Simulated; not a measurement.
C$_{2}$H$_{8}$SiSn, SMILES `C=C[SiH2][SnH3]`, relaxed with RKS PBE0-D4/def2-TZVP from a PBE-D4/def2-SVP geometry. The force threshold is 0.005 eV/Å; the program also tests the step.

Total charge 0; spin multiplicity 1. Sn: def2 effective core potential.

Start:

```xyz
12

C     0.637   -2.058    1.108
C    -0.122   -0.943    1.122
Si    0.470    0.738    0.527
Sn   -0.746    1.365   -1.673
H     1.685   -2.044    0.763
H     0.247   -3.035    1.441
H    -1.168   -1.024    1.474
H     1.956    0.687    0.284
H     0.178    1.803    1.553
H    -2.462    1.284   -1.460
H    -0.321    0.263   -2.937
H    -0.354    2.965   -2.202
```

```json
{"step": "1", "energy (eV)": "-15907.6700", "largest force (eV/Å)": "0.581", "largest move (Å)": "0.000"}
{"step": "2", "energy (eV)": "-15907.7093", "largest force (eV/Å)": "0.229", "largest move (Å)": "0.058"}
{"step": "3", "energy (eV)": "-15907.7177", "largest force (eV/Å)": "0.052", "largest move (Å)": "0.021"}
{"step": "4", "energy (eV)": "-15907.7177", "largest force (eV/Å)": "0.050", "largest move (Å)": "0.002"}
{"step": "5 (rejected)", "energy (eV)": "-15907.7173", "largest force (eV/Å)": "0.057", "largest move (Å)": "0.041"}
{"step": "6", "energy (eV)": "-15907.7183", "largest force (eV/Å)": "0.010", "largest move (Å)": "0.019"}
{"step": "7", "energy (eV)": "-15907.7183", "largest force (eV/Å)": "0.007", "largest move (Å)": "0.012"}
{"step": "8", "energy (eV)": "-15907.7184", "largest force (eV/Å)": "0.011", "largest move (Å)": "0.019"}
{"step": "9", "energy (eV)": "-15907.7184", "largest force (eV/Å)": "0.006", "largest move (Å)": "0.005"}
{"step": "10", "energy (eV)": "-15907.7184", "largest force (eV/Å)": "0.003", "largest move (Å)": "0.003"}
```

End:

```xyz
12

C     0.643   -2.033    1.126
C    -0.128   -0.949    1.102
Si    0.460    0.712    0.505
Sn   -0.748    1.364   -1.664
H     1.683   -2.003    0.815
H     0.270   -2.998    1.458
H    -1.164   -1.045    1.424
H     1.926    0.647    0.260
H     0.187    1.764    1.523
H    -2.444    1.306   -1.452
H    -0.346    0.288   -2.930
H    -0.339    2.946   -2.166
```

Run time 23 s (4 threads of an Intel Xeon 6975P-C on a shared host); peak host memory 0.56 GiB.
